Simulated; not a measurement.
Results of a calculation; reference values are marked as such.
Pu, configuration [Rn] 5f6 7s2 (the NIST ground configuration). Level of theory: Dirac Kohn-Sham, PBE, spin-unpolarised, spherical densities, point nucleus; open shells fill j = l - 1/2 first (a radial shooting solver on a logarithmic mesh with Libxc functionals).

Normalised radial functions P(r) = r R(r) (large component), r in bohr:

```
   r/bohr * 5d3/2, o 6p3/2, + 7p1/2 (the largest magnitude, 1.27, reaches the edge; | marks zero, & curves that meet)
 0.002817                             &
 0.003941                             &
 0.005471                             &o
 0.007656                             &o
  0.01063                             *&
  0.01487                             |&o
  0.02065                             |+*o
  0.02889                             |+ &
  0.04043                             +  o  *
  0.05612                             +o       *
  0.07853                          o +|          *
    0.109                        o   +|       *
   0.1526                           o*+
   0.2135                *            | + o
   0.2963               *             |+    o
   0.4147                           o+|*
   0.5757                    o      + |                    *
   0.8056                         o   |+                         *
    1.127                             |   +      o     *
    1.565                             |  +  *           o
     2.19                           + |*             o
     3.04                      +      *      o
    4.254                   +         * o
    5.905                    +        &
    8.263                        +    &
    11.56                           + &
    16.05                            +&
```

5d3/2: eigenvalue -110.43 eV, 2 radial nodes at r = 0.149, 0.406 bohr, <r> = 0.829 bohr, 90 % of the charge inside 1.21 bohr. 6p3/2: eigenvalue -19.832 eV, 4 radial nodes at r = 0.0606, 0.170, 0.389, 0.880 bohr, <r> = 1.86 bohr, 90 % of the charge inside 2.71 bohr. 7p1/2 (empty): eigenvalue -1.350 eV, 5 radial nodes at r = 0.0504, 0.149, 0.346, 0.768, 1.95 bohr, <r> = 5.66 bohr, 90 % of the charge inside 8.58 bohr.

Cost: the calculation behind this needed 0.2 s on one thread (processor not recorded).
